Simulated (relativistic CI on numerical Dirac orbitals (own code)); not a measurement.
# Forbidden lines of Hs¹⁰⁶⁺

These numbers are calculated, not measured: Dirac-Coulomb-Breit CI, KLI orbitals optimised for each configuration, a model potential for QED, unscaled Slater integrals (own radial code, finite nucleus).

Configurations in the expansion: 1s2, 1s 2s, 1s 2p, 1s 3s, 1s 3p, 1s 3d, 1s 4s, 1s 4p, 1s 4d, 1s 4f, 1s 5s, 1s 5p, 1s 5d, 1s 5f, 1s 5g, 1s 6s, 1s 6p, 1s 6d, 2s2. Levels of other configurations are missing.

```
λ vac (nm)            Lower             Upper  Type   A (s⁻¹)  E lower (Ry)  E upper (Ry)
   0.00662     1s2 1S_0 [1]   1s 6d 1D_2 [59]    E2  1.12e+14           0.0       13772.2
   0.00662     1s2 1S_0 [1]   1s 6d 3D_2 [55]    E2  1.04e+14           0.0       13766.0
   0.00669     1s2 1S_0 [1]   1s 5d 1D_2 [43]    E2  1.83e+14           0.0       13628.6
   0.00669     1s2 1S_0 [1]   1s 5d 3D_2 [37]    E2  1.72e+14           0.0       13617.9
   0.00669     1s2 1S_0 [1]  1s 5p 3P°_2 [36]    M2  6.63e+13           0.0       13617.8
   0.00682     1s2 1S_0 [1]   1s 4d 1D_2 [29]    E2  3.19e+14           0.0       13365.2
   0.00683     1s2 1S_0 [1]   1s 4d 3D_2 [23]    E2  3.05e+14           0.0       13344.3
   0.00683     1s2 1S_0 [1]  1s 4p 3P°_2 [22]    M2  1.28e+14           0.0       13344.2
   0.00688     1s2 1S_0 [1]   1s 4s 3S_1 [18]    M1  1.40e+14           0.0       13253.5
   0.00712     1s2 1S_0 [1]   1s 3d 1D_2 [17]    E2  5.52e+14           0.0       12803.1
   0.00714     1s2 1S_0 [1]   1s 3d 3D_2 [13]    E2  5.45e+14           0.0       12754.2
   0.00715     1s2 1S_0 [1]  1s 3p 3P°_2 [12]    M2  2.89e+14           0.0       12753.9
   0.00727     1s2 1S_0 [1]    1s 3s 3S_1 [8]    M1  3.14e+14           0.0       12534.3
   0.00820     1s2 1S_0 [1]   1s 2p 3P°_2 [6]    M2  8.05e+14           0.0       11115.1
   0.00878     1s2 1S_0 [1]    1s 2s 3S_1 [2]    M1  7.91e+14           0.0       10376.3
   0.03055  1s 2p 3P°_1 [3]  1s 4f 3F°_3 [26]    E2  6.23e+13       10382.6       13365.0
   0.03619  1s 2p 3P°_2 [6]  1s 5f 3F°_4 [45]    E2  5.43e+13       11115.1       13633.4
   0.03756   1s 2s 3S_1 [2]   1s 3d 3D_3 [16]    E2  1.85e+14       10376.3       12802.6
   0.04033  1s 2p 3P°_2 [6]  1s 4f 3F°_4 [30]    E2  8.00e+13       11115.1       13374.6
   0.04043  1s 2p 1P°_1 [7]  1s 4f 1F°_3 [31]    E2  6.85e+13       11120.6       13374.7
```

Terms are leading LS components. Brackets give the number of a level in order of energy, since labels repeat. The list gives strong lines, with weight on those to low levels, among the lowest 59 of 60 levels, so that lines to higher ones, which can be the strongest, are missing. Levels whose partners in the same complex of configurations lie outside the list can be far off, and so can their lines. Rates are taken at the computed energies, electric ones in the length gauge.

At this charge energies of transitions that change n are usually good to better than 1 %, and those within a shell (Δn = 0) to a few per cent.

LS names give the leading component of a level, which can be under half, so a name can repeat, a term be missing and a line seem to break the LS rules.

Time and hardware: a run of the calculation behind this took 4 s of wall time on one thread (processor not recorded).
